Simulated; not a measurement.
Reactions of CH8BNSi (`BN(C)[SiH3]`).

Computed with an electronic-structure code on PBE0-D4/def2-TZVP structures; ΔE is electronic, products minus reactants. CBS: MP2 limit from def2 TZ/QZ plus the TZ coupled-cluster correction, frozen cores. Elements past krypton have def2 core potentials. For As, In, Mg, Te outer-core shells are correlated without core-valence functions, which leaves a few kJ/mol of doubt a bond. Scalar relativity is left out up to krypton. One conformer a species, not always the lowest.

```
                                                                    reaction  MP2/CBS(def2) (eV)  HF/CBS(def2) (eV)
                 `BN(C)[SiH3]` + `N[SiH](O)Cl` → `N[SiH](Cl)O[SiH3]` + `BNC`               -0.68              -0.89
       `BN(C)[SiH3]` + `Cl[SiH]1N[SiH2]1` → `BN1[SiH2][SiH]1Cl` + `CN[SiH3]`                0.35               0.20
                         `BN(C)[SiH3]` + `BNCC=C` → `BN([SiH3])CC=C` + `BNC`               -0.01               0.06
           `BN(C)[SiH3]` + `[SiH3]S[SiH2]S` → `[SiH3]S[SiH2]S[SiH3]` + `BNC`               -0.40              -0.24
`BN(C)[SiH3]` + `[CH3][In]([NH2])[OH]` → `[CH3][In]([NH2])[O][SiH3]` + `BNC`               -0.78              -0.98
                         `BN(C)[SiH3]` + `[SiH3]S` → `BS[SiH3]` + `CN[SiH3]`                0.56               0.56
      `BN(C)[SiH3]` + `[SiH3][O][Mg][SH]` → `C[S][Mg][O][SiH3]` + `BN[SiH3]`               -0.03              -0.04
                           `BN(C)[SiH3]` + `CC(N)F` → `BNC(C)F` + `CN[SiH3]`                0.11               0.00
              `BN(C)[SiH3]` + `C[AsH][SiH3]` → `C[As](C)[SiH3]` + `BN[SiH3]`               -0.55              -0.46
                         `BN(C)[SiH3]` + `NC[TeH]` → `BNC[TeH]` + `CN[SiH3]`               -0.12              -0.15
```

Task: Give the CCSD(T)/CBS values in the same order. (Estimate.)

Result: The calculation gave: -0.69, 0.35, 0.00, -0.36, -0.79, 0.58, 0.00, 0.10, -0.50, -0.12 eV.

Largest T1 diagnostic: 0.015, for `[CH3][In]([NH2])[OH]`.

Wall-clock times of runs on species here (6 to 16 atoms): PBE0-D4/def2-TZVP relaxation (24 runs), 4.7 to 52 s each on 2 to 4 threads, plus one NVIDIA H100 GPU for 4 of the runs; PBE0-D4/def2-TZVP vibrational analysis (21 runs), 28 s to 3.8 min each on 2 to 4 threads, plus one NVIDIA H100 GPU for 3 of the runs. They ran on various AMD EPYC, Arm Neoverse and Intel Xeon processors (where recorded). Some hosts and some GPUs were shared, and the program was a development build.
